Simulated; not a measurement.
Reactions of C3H10AlN (`C[CH2][AlH][CH2]N`).

Program: an electronic-structure code. Geometries: PBE0-D4/def2-TZVP. ΔE: electronic, gas phase. CCSD(T)/CBS is the MP2 limit (def2-TZVPP, def2-QZVPP) plus CCSD(T) − MP2 in def2-TZVPP, frozen cores. This one scheme is used for every species. Functionals use def2-TZVPP. def2 core potentials past Kr. For Sn outer-core shells are correlated without core-valence functions, which leaves a few kJ/mol of doubt a bond. One conformer a species, not always the lowest.

```tsv
reaction	RPA@PBE/def2-TZVPP (kJ/mol)
`C[CH2][AlH][CH2]N` + H₂ → `C[CH2][AlH][CH3]` + NH₃	-117
`C[CH2][AlH][CH2]N` + `C=[N][SnH3]` → `C=[N][AlH][CH2]C` + `N[CH2][SnH3]`	-75
`C[CH2][AlH][CH2]N` + `PS` → `NCSP` + `C[CH2][AlH2]`	12
`C[CH2][AlH][CH2]N` → `CC(C)[NH][AlH2]`	-118
`C[CH2][AlH][CH2]N` → `CN(C)[CH2][AlH2]`	59
```

**Question.** Give the CCSD(T)/CBS values in the same order. (Best estimate.)

**Answer.** The calculation gave: -123, -78, 11, -113, 69 kJ/mol.

Largest T1 diagnostic: 0.014, for `C=[N][SnH3]`.

Wall-clock times of runs on species here: PBE0-D4/def2-TZVP vibrational analysis (12 runs), 0.15 s to 5.3 min each. They ran on 2 to 4 threads of various AMD EPYC, Arm Neoverse and Intel Xeon processors (where recorded). Some shared hosts; development build.
